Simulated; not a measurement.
By single points with CAM-B3LYP-D3(BJ)/def2-SVP it is the lowest of the spin states computed. This state lies 0.31 eV below the broken-symmetry singlet at the restricted geometry.

neutral vacancy in C34H36, multiplicity 3 (charge 0, multiplicity 3)

All values below come from an electronic-structure code with CAM-B3LYP-D3(BJ)/def2-SVP // PBE-D3(BJ)/def2-SVP.

```
Quantity                                              Value
-----------------------------  ----------------------------
highest occupied spin orbital                      -5.46 eV
dipole moment                                        0.61 D
total energy                                  -1315.6556 Ha
cost                           very roughly 24 core-minutes
```

```xyz
70

C     -1.1367    -1.1364     1.1458
C     -0.8178     0.8189    -0.9914
C      0.8183    -0.8179    -0.9918
C      1.1361     1.1353     1.1474
C     -1.8420    -1.8411     0.0057
C     -1.7545    -0.0519    -1.8081
C     -1.8299    -0.0134     1.8606
C     -1.6447     1.6454     0.0184
C     -0.0532    -1.7540    -1.8085
C     -0.0138    -1.8303     1.8602
C      0.0540     1.7557    -1.8068
C      0.0129     1.8285     1.8619
C      1.6447    -1.6455     0.0176
C      1.7553     0.0537    -1.8072
C      1.8290     0.0116     1.8615
C      1.8420     1.8411     0.0083
C     -2.6721    -0.8959    -0.8906
C     -2.6314     0.8467     0.8752
C     -0.8973    -2.6715    -0.8910
C     -0.9016    -0.9004    -2.7522
C     -0.8762     0.8747     2.7102
C     -0.8461     2.6312     0.8765
C      0.8457    -2.6321     0.8743
C      0.8750    -0.8773     2.7098
C      0.9028     0.9031    -2.7509
C      0.8978     2.6723    -0.8881
C      2.6310    -0.8475     0.8756
C      2.6725     0.8968    -0.8885
C     -3.5437     0.0031    -0.0151
C      0.0014    -3.5437    -0.0160
C      0.0008     0.0017    -3.6216
C     -0.0008    -0.0017     3.6041
C     -0.0014     3.5437    -0.0126
C      3.5437    -0.0031    -0.0135
H     -2.5716    -2.5705     0.4551
H     -2.4089     0.6239    -2.4127
H     -2.5616    -0.4585     2.5922
H     -2.2687     2.2702    -0.6710
H      0.6222    -2.4085    -2.4135
H     -0.4590    -2.5621     2.5917
H     -0.6211     2.4109    -2.4115
H      0.4578     2.5596     2.5944
H      2.2690    -2.2695    -0.6722
H      2.4100    -0.6216    -2.4122
H      2.5604     0.4560     2.5938
H      2.5714     2.5701     0.4587
H     -3.3139    -1.5261    -1.5443
H     -3.2423     1.5729     1.4548
H     -1.5280    -3.3128    -1.5448
H     -1.5416    -1.5400    -3.3976
H     -1.5235     1.5219     3.3420
H     -1.5725     3.2420     1.4560
H      1.5718    -3.2434     1.4536
H      1.5220    -1.5251     3.3412
H      1.5431     1.5433    -3.3954
H      1.5287     3.3143    -1.5409
H      3.2417    -1.5743     1.4547
H      3.3146     1.5276    -1.5414
H     -4.1774     0.6642    -0.6449
H     -4.2292    -0.6140     0.6054
H      0.6621    -4.1776    -0.6461
H     -0.6158    -4.2291     0.6045
H      0.6316    -0.6288    -4.2843
H     -0.6296     0.6329    -4.2839
H      0.6317     0.6303     4.2647
H     -0.6336    -0.6344     4.2638
H      0.6155     4.2285     0.6089
H     -0.6618     4.1782    -0.6424
H      4.2290     0.6135     0.6080
H      4.1777    -0.6636    -0.6436
```
Charge 0, spin multiplicity 3.
